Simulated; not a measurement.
All-electron atom: neutral tennessine in [Rn] 5f14 6d10 7s2 7p4 6f1 (a chosen configuration; the ground configuration is not known).

All-electron calculation, scalar-relativistic Kohn-Sham, SOGGA, spin-polarised, spherical densities, finite nucleus; open shells are filled with parallel spins first (spin-orbit coupling, left out, can overturn this in heavy ions); Fermi nuclear charge, rms radius 6.13 fm (estimated from 0.836 A^(1/3) + 0.57 fm). Program: a radial shooting solver on a logarithmic mesh with Libxc functionals.

Energy parts (eV):
total: -1438821.01
kinetic: 1988165.58
electron-nucleus: -3908803.34
Hartree: 501703.54
exchange-correlation: -19886.78

Orbitals (lengths in bohr, moments of r in powers of bohr):
orbital  occ.  eigenvalue (eV)      <r^4>       <r>
1s up       1        -217214.0  4.636e-08  0.008969
1s down     1        -217213.9  4.636e-08  0.008969
2s up       1        -45265.52  5.451e-06   0.03775
2s down     1        -45265.51  5.451e-06   0.03775
2p up       3        -32824.41  7.368e-06   0.03921
2p down     3        -32824.40  7.368e-06   0.03921
3s up       1        -12280.10  0.0001968   0.09925
3s down     1        -12280.09  0.0001968   0.09925
3p up       3        -8982.807  0.0003176    0.1105
3p down     3        -8982.792  0.0003176    0.1105
3d up       5        -7167.932  0.0002612    0.1026
3d down     5        -7167.919  0.0002612    0.1026
4s up       1        -3603.214   0.003649    0.2116
4s down     1        -3603.195   0.003649    0.2116
4p up       3        -2538.688   0.006338    0.2416
4p down     3        -2538.668   0.006338    0.2416
4d up       5        -1849.974   0.007748    0.2500
4d down     5        -1849.954   0.007748    0.2500
4f up       7        -1235.055   0.006838    0.2361
4f down     7        -1235.036   0.006837    0.2361
5s up       1        -991.2652    0.05084    0.4141
5s down     1        -991.2299    0.05084    0.4141
5p up       3        -632.3721    0.09758    0.4853
5p down     3        -632.3385    0.09757    0.4853
5d up       5        -376.8605     0.1621    0.5440
5d down     5        -376.8189     0.1621    0.5440
5f up       7        -146.5110     0.3247    0.6252
5f down     7        -146.4560     0.3246    0.6251
6s up       1        -212.5546     0.7785    0.8214
6s down     1        -212.4657     0.7785    0.8215
6p up       3        -109.5100      1.943     1.024
6p down     3        -109.4239      1.935     1.024
6d up       5         -37.6377      6.617     1.350
6d down     5         -37.3614      6.393     1.342
6f up       1          -0.4480     120300     16.45
7s up       1         -31.1227      21.61     1.860
7s down     1         -30.2733      20.86     1.843
7p up       3         -12.0595      97.46     2.669
7p down     1         -10.7466      103.3     2.686

The highest occupied level is 6f up at -0.448 eV. The density falls to 0.001 e/bohr^3 at r = 4.50 bohr. The electron density at the nucleus is 6.507e+07 e/bohr^3 (large components only). The spin density at the nucleus is -154.1 e/bohr^3 (1s -5.6, 2s 2.5, 3s 1.5, 4s 0.3, 5s 1.0, 6s 0.3, 7s -154.0). Spin moment in Bohr magnetons: 3. Summed over all electrons, <r^2> = 378.8 bohr^2, which gives a Langevin (diamagnetic) susceptibility term of -300 x 10^-6 cm^3/mol.

Run time: the run behind this needed 0.78 s of wall time on one thread (processor not recorded).
